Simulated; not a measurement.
Cartesian coordinates in Å:
```
B -2.567 -0.274 -0.664
Al -0.995 0.879 0.164
C 0.569 0.039 0.993
Si 1.931 -0.339 -0.224
H -2.567 -0.650 -1.805
H -3.538 -0.606 -0.040
H -1.035 2.473 0.107
H 0.287 -0.902 1.480
H 0.974 0.710 1.759
H 2.340 0.896 -0.951
H 1.454 -1.318 -1.242
H 3.146 -0.908 0.423
```

Charge 0, multiplicity 1.

Question: List the PBE0/def2-TZVPP orbital energies in eV. (Best estimate.)

Answer: The calculation gave: Occupied: -1802.37, -1527.40, -277.72, -184.91, -144.71, -113.31, -99.37, -99.36, -99.35, -73.45, -73.22, -73.21, -19.33, -14.49, -14.07, -11.80, -11.14, -9.90, -9.74, -9.39, -9.26, -8.07, -7.37. Lowest empty: -2.34, -1.30, 0.45, 1.20, 1.45, 1.80, 1.92, 2.16.
